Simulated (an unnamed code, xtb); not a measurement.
## Relative energy of two isomers of C3H5BrCl2

Structure a is `ClC(Cl)CCBr`, a singlet and structure b is `CC(Cl)(Cl)CBr`, a singlet. Both are isolated molecules in the gas phase, relaxed with B3LYP/def2-SVP; each stands in its lowest conformer found.

Runs give these differences E(b) − E(a): GFN2-xTB −0.173 eV; HF/STO-3G −0.022 eV (at GFN2-xTB geometries); r2SCAN-D4/def2-SVP −0.109 eV (at GFN2-xTB geometries).

**Question.** Estimate E(b) − E(a) at the level CCSD(T)/def2-SVP + ΔMP2/def2-TZVPP.

**Answer.** Calculated at CCSD(T)/def2-SVP + ΔMP2/def2-TZVPP: E(b) − E(a) = −0.093 eV, so structure b lies lower.

Level by level:

```csv
level,geometry,E(b) − E(a) (eV),departure from the last row (eV),"job, with rough time for the two"
GFN2-xTB,GFN2-xTB,−0.173,−0.080,optimisation
HF/STO-3G,GFN2-xTB,−0.022,+0.071,"single point, 0.52 s"
r2SCAN-D4/def2-SVP,GFN2-xTB,−0.109,−0.016,"single point, 3.8 s"
B3LYP/def2-SVP,B3LYP/def2-SVP,−0.018,+0.074,"optimisation, 24 s"
HF/def2-SVP,B3LYP/def2-SVP,+0.032,+0.125,part of the CCSD(T) run
MP2/def2-SVP,B3LYP/def2-SVP,−0.148,−0.056,part of the CCSD(T) run
CCSD(T)/def2-SVP,B3LYP/def2-SVP,−0.112,−0.019,single point
CCSD(T)/def2-SVP + ΔMP2/def2-TZVPP,B3LYP/def2-SVP,−0.093,,"single point, 65 s"
```

As drawn, both hold the same kinds of bond in the same numbers. Structure a has 0 methyl groups, b 1.

HF/def2-SVP puts the two in the other order. B3LYP/def2-SVP finds them nearly level. The largest departure from CCSD(T)/def2-SVP + ΔMP2/def2-TZVPP is that of HF/def2-SVP, 0.125 eV. The last row adds to CCSD(T) the change of the MP2 difference between the two basis sets, here +0.019 eV.

With thermal terms from frequencies at re-optimised GFN2-xTB minima (ideal gas, soft modes damped towards free rotors, one conformer each, 298.15 K, 1 atm): on the last row, ΔE + ΔZPE = −0.114, ΔH = −0.108, ΔG = −0.096 eV.

The correlated steps freeze 22 core orbitals; the filled d shell of Br is correlated, in a basis made for valence electrons. Run with the unnamed code, xtb 6.7.1; the last row on 4 threads of Arm Neoverse V1 on a shared host.
